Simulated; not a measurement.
Reactions of CH7GeNSi, SMILES `[SiH3][CH]1[NH][GeH2]1`.

Computed with an electronic-structure code on PBE0-D4/def2-TZVP structures; ΔE is electronic, products minus reactants. CBS: MP2 limit from def2 TZ/QZ plus the TZ coupled-cluster correction, frozen cores. This one scheme is used for every species, atoms too. Open shells (•) are unrestricted, without spin–orbit coupling. Spin–orbit coupling would lower the free atoms: a little for C, Si; clearly for Ge. Elements past krypton have def2 core potentials. Bonds to Ge, Te are less sure, by a few kJ/mol each and by 10 to 20 or more in all where they break to atoms, as the def2 sets lack core-valence functions. Scalar relativity is left out up to krypton. One conformer a species, not always the lowest.

**Question.** Order these by ΔE at CCSD(T)/CBS, lowest first. (An estimate is asked.)
A. `[SiH3][CH]1[NH][GeH2]1` + `C=C[SiH](F)F` → `C=C[Si](F)(F)[SiH3]` + `[CH2]1[NH][GeH2]1`
B. `[SiH3][CH]1[NH][GeH2]1` → `[SiH3][GeH]1[CH2][NH]1`
C. `[SiH3][CH]1[NH][GeH2]1` + `C[SiH](F)Cl` → `F[SiH](Cl)C[SiH3]` + `[CH2]1[NH][GeH2]1`
D. `[SiH3][CH]1[NH][GeH2]1` → `C=N[SiH2][GeH3]`
E. `[SiH3][CH]1[NH][GeH2]1` + H₂O → `O[CH]1[NH][GeH2]1` + SiH₄
F. `[SiH3][CH]1[NH][GeH2]1` → C• + Ge• + 7 H• + N• + Si•
G. `[SiH3][CH]1[NH][GeH2]1` + `CC[TeH]` → `CC[Te][SiH3]` + `[CH2]1[NH][GeH2]1`
H. `[SiH3][CH]1[NH][GeH2]1` → `[CH2]1[NH][GeH2]1` + `[SiH2]`

**Answer.** D (-24.0 kcal/mol), G (-13.0 kcal/mol), B (-5.6 kcal/mol), C (+1.2 kcal/mol), A (+4.1 kcal/mol), E (+24.8 kcal/mol), H (+57.9 kcal/mol), F (+821.5 kcal/mol).

Largest T1 diagnostic: 0.014, for `O[CH]1[NH][GeH2]1`.

Wall times of runs on species here (3 to 12 atoms): PBE0-D4/def2-TZVP relaxation (14 runs), 0.8 to 66 s each on 2 to 4 threads, plus one NVIDIA H100 GPU for one of the runs; PBE0-D4/def2-TZVP vibrational analysis (9 runs), 0.8 s to 5.2 min each on 2 to 4 threads. They ran on AMD EPYC 7R13 or Arm Neoverse V1 (where recorded). Some hosts and some GPUs were shared, and the program was a development build.
